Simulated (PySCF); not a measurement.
Donors bound to Ga(H)3. Gas-phase values, no solvent. One relaxed conformer stands for each flexible species; it need not be the lowest. Strings in code marks are SMILES.

Level of theory: ωB97X-D3(BJ)/def2-TZVP // PBE0-D3(BJ)/def2-SVP run with PySCF. All candidates: neutral, multiplicity 1. Excitations are Tamm–Dancoff values on a coarser integration grid. The basis has no diffuse functions, so Rydberg states are missing or too high.

| Item | Value |
|---|---|
| T1 excitation (TDA) | 6.06 eV |
| S1 excitation (TDA) | 6.40 eV |
| HOMO–LUMO gap | 11.46 eV |

### Question
Say which member has these values.
A. [Ga(H)3(H2S)]
B. [Ga(H)3(NH3)]
C. [Ga(H)3(S(CH3)2)]
D. [Ga(H)3(H2O)]

### Answer
D, [Ga(H)3(H2O)]. The others give [Ga(H)3(S(CH3)2)]: 5.98 eV, 6.50 eV, 12.20 eV; [Ga(H)3(NH3)]: 6.50 eV, 6.81 eV, 11.53 eV; [Ga(H)3(H2S)]: 6.14 eV, 6.62 eV, 11.97 eV
